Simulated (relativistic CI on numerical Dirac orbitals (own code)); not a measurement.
**Level scheme of Ra⁶³⁺**

These numbers are calculated, not measured: Dirac-Coulomb-Breit CI, orbitals from a KLI potential per configuration, QED by a radiative potential, unscaled Slater integrals (own radial code, finite nucleus).

Configurations in the expansion (outside the closed core [Ne]): 3s2.3p6.3d7, 3s2.3p5.3d8, 3s2.3p4.3d9, 3s.3p6.3d8, 3p6.3d9, 3s.3p5.3d9, 3s2.3p6.3d6.4s, 3s2.3p6.3d6.4p, 3s2.3p4.3d8.4s, 3s2.3p6.3d6.4d, 3s2.3p4.3d8.4p, 3s2.3p5.3d7.4s, 3s2.3p6.3d6.4f, 3s2.3p4.3d8.4d, 3s2.3p5.3d7.4p, 3s.3p5.3d8.4s, 3s.3p5.3d8.4p, 3s2.3p6.3d5.4s2, 3s2.3p5.3d7.4d, 3s.3p5.3d8.4d, 3s2.3p6.3d5.4s.4p, 3s.3p6.3d7.4s, 3s2.3p5.3d7.4f, 3p6.3d8.4s, 3s2.3p6.3d6.5s, 3s2.3p6.3d5.4s.4d, 3s.3p6.3d7.4p, 3s2.3p6.3d6.5p, 3s2.3p5.3d6.4s2, 3p6.3d8.4p, 3s2.3p6.3d6.5d, 3s2.3p6.3d6.5f, 3s.3p6.3d6.4s2, 3s2.3p5.3d7.5s. Levels of other configurations are missing.

The lowest level is 3s2.3p6.3d7 4F_9/2, with 54 % of that term; Hund's rules for 3s2.3p6.3d7 give 4F with J = 9/2, in agreement.

```
No.  Configuration  Term     J  E (10³ cm⁻¹)    %  Next component (%)           jj configuration (%)
  1    3s2.3p6.3d7    4F   9/2           0.0   54               39 2G                  3d5/2^3 (100)
  2    3s2.3p6.3d7    2P   3/2         134.8   49               29 2D                   3d5/2^3 (99)
  3    3s2.3p6.3d7    2D   5/2         215.6   53               22 4P                   3d5/2^3 (99)
  4    3s2.3p6.3d7    4F   7/2        1241.3   82               17 2G          3d3/2^3 3d5/2^4 (100)
  5    3s2.3p6.3d7    4F   9/2        1302.0   40               37 2H           3d3/2^3 3d5/2^4 (99)
  6    3s2.3p6.3d7    4P   3/2        1346.8   37               32 2D          3d3/2^3 3d5/2^4 (100)
  7    3s2.3p6.3d7    4P   5/2        1371.3   55               23 2D           3d3/2^3 3d5/2^4 (99)
  8    3s2.3p6.3d7    2P   1/2        1379.0   51               49 4P          3d3/2^3 3d5/2^4 (100)
  9    3s2.3p6.3d7    2H  11/2        1384.7  100                              3d3/2^3 3d5/2^4 (100)
 10    3s2.3p6.3d7    2F   7/2        1468.0   61               36 2G           3d3/2^3 3d5/2^4 (99)
 11    3s2.3p6.3d7    2F   5/2        1507.2   58               32 2D           3d3/2^3 3d5/2^4 (99)
 12    3s2.3p6.3d7    2D   3/2        1703.0   89                7 2P           3d3/2^3 3d5/2^4 (99)
 13    3s2.3p6.3d7    4F   5/2        2551.0   68               27 2D          3d3/2^2 3d5/2^5 (100)
 14    3s2.3p6.3d7    4P   3/2        2597.9   37               36 4F          3d3/2^2 3d5/2^5 (100)
 15    3s2.3p6.3d7    2H   9/2        2635.3   56               38 2G          3d3/2^2 3d5/2^5 (100)
 16    3s2.3p6.3d7    4P   1/2        2653.9   51               49 2P          3d3/2^2 3d5/2^5 (100)
 17    3s2.3p6.3d7    2G   7/2        2662.7   47               38 2F           3d3/2^2 3d5/2^5 (99)
 18    3s2.3p6.3d7    2D   5/2        2925.2   65               23 2F           3d3/2^2 3d5/2^5 (99)
 19    3s2.3p6.3d7    2D   3/2        3927.3   49               28 4F             3d3/2 3d5/2^6 (99)
 20    3s2.3p5.3d8   4G°  11/2        4746.3   87              13 2H°           3p3/2^3 3d5/2^4 (99)
 21    3s2.3p5.3d8   2D°   5/2        4866.8   56              18 2F°           3p3/2^3 3d5/2^4 (99)
 22    3s2.3p5.3d8   2F°   7/2        4880.8   53              39 4D°           3p3/2^3 3d5/2^4 (99)
 23    3s2.3p5.3d8   4F°   9/2        4938.6   57              37 2G°          3p3/2^3 3d5/2^4 (100)
 24    3s2.3p5.3d8   2P°   1/2        5065.0   54              30 2S°           3p3/2^3 3d5/2^4 (99)
 25    3s2.3p5.3d8   4D°   7/2        5204.6   43              41 2F°           3p3/2^3 3d5/2^4 (98)
 26    3s2.3p5.3d8   2P°   3/2        5215.9   58              15 4D°           3p3/2^3 3d5/2^4 (99)
 27    3s2.3p5.3d8   2D°   5/2        5231.9   57              16 2F°           3p3/2^3 3d5/2^4 (99)
 28    3s2.3p5.3d8   2P°   3/2        5323.1   44              27 2D°           3p3/2^3 3d5/2^4 (98)
 29    3s2.3p5.3d8   4G°   9/2        6067.9   64              23 2G°  3p3/2^3 3d3/2^3 3d5/2^5 (100)
 30    3s2.3p5.3d8   4F°   7/2        6124.6   33              31 4D°  3p3/2^3 3d3/2^3 3d5/2^5 (100)
 31    3s2.3p5.3d8   4P°   5/2        6242.5   50              23 4D°  3p3/2^3 3d3/2^3 3d5/2^5 (100)
 32    3s2.3p5.3d8   2D°   3/2        6249.0   46              37 4D°   3p3/2^3 3d3/2^3 3d5/2^5 (99)
 33    3s2.3p5.3d8   4D°   5/2        6249.8   47              34 2F°  3p3/2^3 3d3/2^3 3d5/2^5 (100)
 34    3s2.3p5.3d8   2S°   1/2        6261.0   35              22 4D°  3p3/2^3 3d3/2^3 3d5/2^5 (100)
 35    3s2.3p5.3d8   2H°  11/2        6274.3   87              13 4G°   3p3/2^3 3d3/2^3 3d5/2^5 (99)
 36    3s2.3p5.3d8   2G°   7/2        6316.5   50              36 2F°   3p3/2^3 3d3/2^3 3d5/2^5 (99)
 37    3s2.3p5.3d8   4D°   5/2        6403.2   36              31 2D°   3p3/2^3 3d3/2^3 3d5/2^5 (97)
 38    3s2.3p5.3d8   2G°   7/2        6445.6   36              25 4F°   3p3/2^3 3d3/2^3 3d5/2^5 (97)
 39    3s2.3p5.3d8   4S°   3/2        6460.8   42              23 2P°   3p3/2^3 3d3/2^3 3d5/2^5 (98)
 40    3s2.3p5.3d8   2G°   9/2        6473.4   63              19 2H°  3p3/2^3 3d3/2^3 3d5/2^5 (100)
 41    3s2.3p5.3d8   2D°   3/2        6570.1   54              16 4P°   3p3/2^3 3d3/2^3 3d5/2^5 (98)
 42    3s2.3p5.3d8   2F°   5/2        6603.5   75              17 2D°  3p3/2^3 3d3/2^3 3d5/2^5 (100)
 43    3s2.3p5.3d8   2P°   1/2        6611.4   63              28 4D°   3p3/2^3 3d3/2^3 3d5/2^5 (98)
 44    3s2.3p5.3d8   4D°   3/2        7523.2   29              26 4F°   3p3/2^3 3d3/2^2 3d5/2^6 (99)
 45    3s2.3p5.3d8   2G°   7/2        7607.3   37              29 2F°   3p3/2^3 3d3/2^2 3d5/2^6 (98)
```

Energies count from the lowest computed level; ° marks odd parity. Filled j subshells are mostly left out of the jj labels.

The mean weight of the leading LS term, summed over parents, in these 45 levels is 55 %, and that of the leading jj configuration (from the same eigenvectors) 99 %, so jj coupling describes them better and the LS labels are nominal.

At this charge energies of transitions that change n are usually good to better than 1 %, and those within a shell (Δn = 0) to a few per cent.

LS names give the leading component of a level, which can be under half, so a name can repeat, a term be missing and a line seem to break the LS rules.

Cost: the run behind this took 9.8 s of wall time on one thread (processor not recorded).
